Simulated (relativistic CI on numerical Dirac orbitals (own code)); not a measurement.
Computed by Dirac-Coulomb-Breit CI, orbitals from a KLI potential per configuration, a model potential for QED, unscaled Slater integrals (own radial code, finite nucleus).

Configuration list (outside the closed core [Ar] 3d10): 4s²4p⁶4d⁵, 4s²4p⁶4d⁴4f, 4s²4p⁵4d⁶, 4s²4p⁵4d⁵4f, 4s4p⁶4d⁶, 4s4p⁶4d⁵4f, 4s²4p⁶4d⁴5s, 4s²4p⁶4d³4f5s, 4s²4p⁶4d⁴5p, 4s²4p⁶4d⁴5d, 4s²4p⁵4d⁵5s, 4s²4p⁶4d⁴5f, 4p⁶4d⁶4f, 4s²4p⁶4d³5s5p, 4s4p⁶4d⁴4f5s, 4s²4p⁶4d⁴5g, 4s²4p⁶4d⁴6s, 4p⁶4d⁷, 4p⁵4d⁸, 4p⁵4d⁷4f, 4s²4p⁶4d³5s², 4s²4p⁶4d²4f5s², 4s²4p⁵4d³4f5s², 4s4p⁶4d³4f5s². Double excitations out of closed p, d and f shells are left out; levels of such configurations are missing from the list, as are those of other unlisted configurations, and high levels can miss mixing partners. These lack a partner that the ground configuration has and come out too high: 4s²4p⁵4d⁵5s.

At this charge energies of transitions that change n are usually good to better than 1 %, and those within a shell (Δn = 0) to a few per cent.

Outline of the computed level scheme of Cf LVIII. Lowest level of each configuration: 4s²4p⁶4d⁵ ²D5/2 at 0.000 eV; 4s²4p⁶4d⁴4f ⁴G°5/2 at 302.993 eV; 4s²4p⁵4d⁶ ⁴G°11/2 at 335.069 eV.

Some strong electric-dipole decays among the lowest 45 levels: 4s²4p⁵4d⁶ ⁴D°7/2 → 4s²4p⁶4d⁵ ²D5/2 (2.5e+11 s⁻¹); 4s²4p⁵4d⁶ ⁴D°7/2 → 4s²4p⁶4d⁵ ²D5/2 (2.2e+11 s⁻¹); 4s²4p⁶4d⁴4f ²F°7/2 → 4s²4p⁶4d⁵ ²D5/2 (2.2e+10 s⁻¹); 4s²4p⁵4d⁶ ⁴D°7/2 → 4s²4p⁶4d⁵ ²G9/2 (1.5e+10 s⁻¹); 4s²4p⁵4d⁶ ⁴G°11/2 → 4s²4p⁶4d⁵ ²H11/2 (1.3e+10 s⁻¹); 4s²4p⁵4d⁶ ⁴F°9/2 → 4s²4p⁶4d⁵ ⁴G7/2 (9.4e+09 s⁻¹); 4s²4p⁵4d⁶ ⁴F°9/2 → 4s²4p⁶4d⁵ ²H11/2 (8.4e+09 s⁻¹); 4s²4p⁵4d⁶ ⁴G°11/2 → 4s²4p⁶4d⁵ ²G9/2 (7.0e+09 s⁻¹).

LS names give the leading component of a level, which can be under half, so a name can repeat, a term be missing and a line seem to break the LS rules.

The run behind this took 17 s (wall time) on one thread of Intel Xeon Platinum 8375C (Ice Lake). The host was shared, so the time is rough.
